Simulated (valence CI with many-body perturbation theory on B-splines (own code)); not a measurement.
# Cf⁹⁰⁺ in brief

Computed by relativistic CI+MBPT: six valence electrons over a frozen Dirac-Fock core [He], radial functions for each j: 9 s, 9 p, 8 d, 6 f, 3 g, 1 h, with the one-electron correlation potential Σ1, the two-electron term Σ2, the three-electron term Σ3, Breit, model QED; selected CI, second order for the rest, scaled by the run's own slope (own B-spline code, finite nucleus).

No measured spectrum was set against this ion. As an estimate, large intervals hold to a few tenths of a per cent, small ones and those within an open d or f shell to about a per cent. Among the levels kept, up to 1800 cm⁻¹ of a level comes from second order outside the variational space, and about a tenth of that is noise between levels of different J, which matters for small intervals.

Levels are named by their leading jj configuration (3d3/2^4 stands for four electrons in 3d with j = 3/2), which in mixed levels can hold well under half, so a name can repeat and another be missing.

Rates and lifetimes use the calculated energies. Strong lines usually hold to 10 to 20 %, long lifetimes can be off by a factor of two.

Question: What is the ground level?

Answer: (2s^2 2p1/2^2 2p3/2^2) J=2, composition 67 % 2s²2p⁴ ³P + 33 % 2s²2p⁴ ¹D, g = 1.272.

Question: Among levels below 21468 eV, which E1 lines absorb most strongly from the ground level?

Answer: to (2s^2 2p1/2^2 2p3/2 3d5/2) J=3 at 0.07183 nm, f = 0.808; to (2s^2 2p1/2^2 2p3/2 3d5/2) J=2 at 0.07191 nm, f = 0.257; to (2s 2p1/2^2 2p3/2^2 3p1/2) J=3 at 0.05870 nm, f = 0.129.

Question: What is the ionisation energy?

Answer: 29993 eV; NIST lists 30000 ± 300 eV (theoretical).

Question: How well does LS coupling describe the low levels?

Answer: Among the lowest 20 levels the leading LS term, summed over configurations, holds 60 % on average. For single configurations the figures are 60 % in LS and 100 % in jj coupling. Terms mix most in the J = 2 level at 15145 eV, where the leading one holds 26 %.

Question: Name the longest-lived excited levels whose lifetime is computed, and their main decay.

Answer: (2s^2 2p1/2^2 2p3/2^2) J=0 at 95 eV lives 4.47 ms, mostly by E2 to (2s^2 2p1/2^2 2p3/2^2) J=2; (2s^2 2p1/2 2p3/2^3) J=2 at 5435 eV lives 1.43 ps, mostly by M1 to (2s^2 2p1/2^2 2p3/2^2) J=2.

Timing: the calculation behind this took 3.9 min (wall time) on one thread of Intel Xeon at 2.3 GHz. The host was shared with other jobs.
